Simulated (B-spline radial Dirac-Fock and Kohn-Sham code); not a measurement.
# Electron momentum distribution of Fm⁵⁰⁺: Compton profiles

System: fermium as Fm⁵⁰⁺, [Kr] 4d10 4f4.

The run's input, task.json:

```json
{"items": [{
  "Z": 100,
  "q": 50,
  "cfg": [[1, 0, 2], [2, 0, 2], [2, 1, 6], [3, 0, 2], [3, 1, 6], [3, 2, 10], [4, 0, 2], [4, 1, 6], [4, 2, 10], [4, 3, 4]],
  "A": 257,
  "rrms": 5.8852,
  "do": ["scatter"],
  "s": [0.0, 0.05, 0.1, 0.15, 0.2, 0.25, 0.3, 0.35, 0.4, 0.45, 0.5, 0.6, 0.7, 0.8, 0.9, 1.0, 1.1, 1.2, 1.4, 1.6, 1.8, 2.0, 2.5, 3.0, 3.5, 4.0, 5.0, 6.0],
  "pz": [0, 0.1, 0.2, 0.3, 0.4, 0.5, 0.6, 0.8, 1.0, 1.2, 1.4, 1.6, 1.8, 2.0, 2.5, 3.0, 4.0, 5.0, 7.0, 10.0, 15.0, 20.0, 30.0, 40.0, 60.0, 100.0],
  "hv_scatter": [2000, 5000, 17479.3, 50000, 100000, 200000, 500000, 1000000]
}]}
```

Command: `python xray_run.py task.json out`

These are calculated numbers from an atomic code on a B-spline grid; the model is the impulse approximation on relativistic Hartree-Fock (Dirac-Fock) wave functions, averaged over the configuration. pz is in atomic units of momentum; subshell profiles are per electron, for a selection of subshells; open shells are spread over both j values by their weights.

| pz | J total | J 3s1/2 | J 3p3/2 | J 4f7/2 |
| --- | --- | --- | --- | --- |
| 0 | 1.827 | 0.0509 | 0.0337 | 0.0357 |
| 0.6 | 1.823 | 0.0507 | 0.0337 | 0.0357 |
| 0.8 | 1.820 | 0.0505 | 0.0337 | 0.0357 |
| 1 | 1.816 | 0.0503 | 0.0337 | 0.0357 |
| 1.2 | 1.811 | 0.0500 | 0.0337 | 0.0357 |
| 1.4 | 1.806 | 0.0497 | 0.0337 | 0.0357 |
| 1.6 | 1.799 | 0.0493 | 0.0337 | 0.0357 |
| 1.8 | 1.792 | 0.0489 | 0.0337 | 0.0357 |
| 2 | 1.784 | 0.0484 | 0.0337 | 0.0357 |
| 2.5 | 1.759 | 0.0470 | 0.0336 | 0.0357 |
| 3 | 1.728 | 0.0454 | 0.0335 | 0.0357 |
| 4 | 1.647 | 0.0416 | 0.0332 | 0.0356 |
| 5 | 1.542 | 0.0371 | 0.0326 | 0.0354 |
| 7 | 1.283 | 0.0276 | 0.0303 | 0.0341 |
| 10 | 0.8950 | 0.0152 | 0.0240 | 0.0276 |
| 15 | 0.5095 | 0.00534 | 0.0116 | 0.0127 |
| 20 | 0.3230 | 0.00396 | 0.00415 | 0.00434 |
| 30 | 0.1433 | 0.00294 | 0.00153 | 0.000438 |
| 40 | 0.07121 | 0.00107 | 0.00137 | 5.26e-05 |
| 60 | 0.02386 | 0.000138 | 0.000490 | 1.55e-06 |
| 100 | 0.005944 | 9.77e-05 | 4.39e-05 | < 1e-6 |

J(0) = 1.827. The 4d5/2 subshell gives the largest part, 16 %.

Mean momentum ⟨p⟩ by subshell (a.u.): 1s1/2 132, 2s1/2 46.8, 2p1/2 60.3, 2p3/2 45.6, 3s1/2 23.0, 3p1/2 27.3, 3p3/2 23.0, 3d3/2 27.5, 3d5/2 26.3, 4s1/2 13.2, 4p1/2 14.8, 4p3/2 13.2, 4d3/2 15.0, 4d5/2 14.5, 4f5/2 16.3, 4f7/2 16.0.
